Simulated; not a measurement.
Species: neutral americium. Configuration: [Xe] 4f14 5d10 5f7 6p6 7s2 6f2 (not the ground configuration).

Calculated with a radial shooting solver on a logarithmic mesh with Libxc functionals: Dirac Kohn-Sham, PBEsol, spin-unpolarised, spherical densities, point nucleus; open shells are shared between the two j in proportion to 2j + 1.

Energy parts (eV):
| part | energy |
|---|---|
| total | -830198.25 |
| kinetic | 1038328.85 |
| electron-nucleus | -2161546.55 |
| Hartree | 306633.76 |
| exchange-correlation | -13614.31 |

Orbitals (lengths in bohr, moments of r in powers of bohr; r(90%) holds 90 % of the orbital's charge):
| orbital | occ. | eigenvalue (eV) | <1/r> | <r^2> | r(90%) |
|---|---|---|---|---|---|
| 1s1/2 | 2 | -125316.7 | 130.7 | 0.0002383 | 0.0242 |
| 2s1/2 | 2 | -23705.78 | 33.24 | 0.003493 | 0.0852 |
| 2p1/2 | 2 | -22875.76 | 33.09 | 0.002392 | 0.0737 |
| 2p3/2 | 4 | -18378.88 | 23.65 | 0.003553 | 0.0878 |
| 3s1/2 | 2 | -6057.544 | 12.03 | 0.02263 | 0.207 |
| 3p1/2 | 2 | -5681.644 | 11.92 | 0.02028 | 0.199 |
| 3p3/2 | 4 | -4636.654 | 9.414 | 0.02636 | 0.226 |
| 3d3/2 | 4 | -4051.737 | 9.320 | 0.01969 | 0.201 |
| 3d5/2 | 6 | -3843.768 | 8.833 | 0.02130 | 0.209 |
| 4s1/2 | 2 | -1584.447 | 5.160 | 0.1043 | 0.435 |
| 4p1/2 | 2 | -1413.809 | 5.042 | 0.1036 | 0.437 |
| 4p3/2 | 4 | -1136.858 | 4.182 | 0.1304 | 0.489 |
| 4d3/2 | 4 | -868.3393 | 4.006 | 0.1287 | 0.495 |
| 4d5/2 | 6 | -817.9988 | 3.835 | 0.1371 | 0.510 |
| 4f5/2 | 6 | -464.3995 | 3.581 | 0.1282 | 0.512 |
| 4f7/2 | 8 | -450.9192 | 3.517 | 0.1322 | 0.519 |
| 5s1/2 | 2 | -369.7065 | 2.313 | 0.4388 | 0.884 |
| 5p1/2 | 2 | -301.9014 | 2.198 | 0.4735 | 0.924 |
| 5p3/2 | 4 | -233.6628 | 1.875 | 0.5967 | 1.04 |
| 5d3/2 | 4 | -134.9105 | 1.655 | 0.7413 | 1.17 |
| 5d5/2 | 6 | -124.7462 | 1.589 | 0.7930 | 1.22 |
| 5f5/2 | 3 | -20.1049 | 1.088 | 1.772 | 1.92 |
| 5f7/2 | 4 | -18.8024 | 1.061 | 1.865 | 1.97 |
| 6p1/2 | 2 | -47.1238 | 0.8793 | 2.544 | 2.16 |
| 6p3/2 | 4 | -35.3269 | 0.7482 | 3.345 | 2.48 |
| 6f5/2 | 0.857143 | -0.5723 | 0.1236 | 112.5 | 15.0 |
| 6f7/2 | 1.14286 | -0.5654 | 0.1223 | 114.2 | 15.1 |
| 7s1/2 | 2 | -11.9237 | 0.3951 | 11.55 | 4.57 |

The highest occupied level is 6f7/2 at -0.565 eV. Summed over all electrons, <r^2> = 297.7 bohr^2, which gives a Langevin (diamagnetic) susceptibility term of -236 x 10^-6 cm^3/mol.

The calculation behind this took 0.32 s (wall time) on one thread (processor not recorded).
